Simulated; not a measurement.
Reactions of C3H7GeN, SMILES `[CH3][GeH]([CH3])[C]#N`.

Calculated with an electronic-structure code (gas phase, PBE0-D4/def2-TZVP geometries, no zero-point term in ΔE). CCSD(T)/CBS adds triple-zeta CCSD(T) − MP2 to the extrapolated MP2 energy (def2 sets, frozen cores). This one scheme is used for every species. def2 core potentials past Kr. For Br, Ge, In outer-core shells are correlated without core-valence functions, which leaves a few kJ/mol of doubt a bond. Scalar relativity is left out up to krypton. One conformer a species, not always the lowest.

```csv
reaction,HF/CBS(def2) (kJ/mol)
`[CH3][GeH]([CH3])[C]#N` + `O[SiH](Cl)Cl` → `CO[SiH](Cl)Cl` + `[CH3][GeH2][C]#N`,74
`[CH3][GeH]([CH3])[C]#N` + `CC#CCC` → `[CH3][Ge]([CH3])([CH3])[C]#N` + `C#CCC`,-8
`[CH3][GeH]([CH3])[C]#N` + `C=CC` → `[CH3][GeH]([CH3])[CH3]` + `C=CC#N`,31
`[CH3][GeH]([CH3])[C]#N` + `[OH][Al]([F])[O][SiH3]` → `C[O][Al]([F])[O][SiH3]` + `[CH3][GeH2][C]#N`,80
`[CH3][GeH]([CH3])[C]#N` + SiH₄ → `[CH3][GeH2][CH3]` + `N#C[SiH3]`,3
`[CH3][GeH]([CH3])[C]#N` + `Cl[Si](Cl)(Cl)Br` → `[CH3][GeH]([CH3])[Br]` + `N#C[Si](Cl)(Cl)Cl`,-5
`[CH3][GeH]([CH3])[C]#N` + `C1CC1` → `N#CC1CC1` + `[CH3][GeH2][CH3]`,40
`[CH3][GeH]([CH3])[C]#N` + `NBN` → `CNBN` + `[CH3][GeH2][C]#N`,66
`[CH3][GeH]([CH3])[C]#N` + `C#[C][InH2]` → `C#[C][GeH]([CH3])[CH3]` + `N#[C][InH2]`,-6
`[CH3][GeH]([CH3])[C]#N` + `[F][Al]([F])[Cl]` → `[CH3][GeH]([CH3])[Cl]` + `N#[C][Al]([F])[F]`,44
```

Problem. Give the CCSD(T)/CBS values in the same order. (Best estimate.)

Solution. The program gave: 90, -21, 20, 101, 2, 4, 40, 76, -5, 45 kJ/mol.

Largest T1 diagnostic: 0.015, for `N#[C][InH2]`.

Wall-clock times of runs on species here (4 to 15 atoms): PBE0-D4/def2-TZVP relaxation (28 runs), 2 to 54 s each on 2 to 4 threads, plus one NVIDIA H100 GPU for 4 of the runs; PBE0-D4/def2-TZVP vibrational analysis (24 runs), 9 s to 6 min each on 2 to 4 threads, plus one NVIDIA H100 GPU for one of the runs. They ran on various AMD EPYC, Arm Neoverse and Intel Xeon processors (where recorded). Some hosts and some GPUs were shared, so the times are rough. The program was a development build.
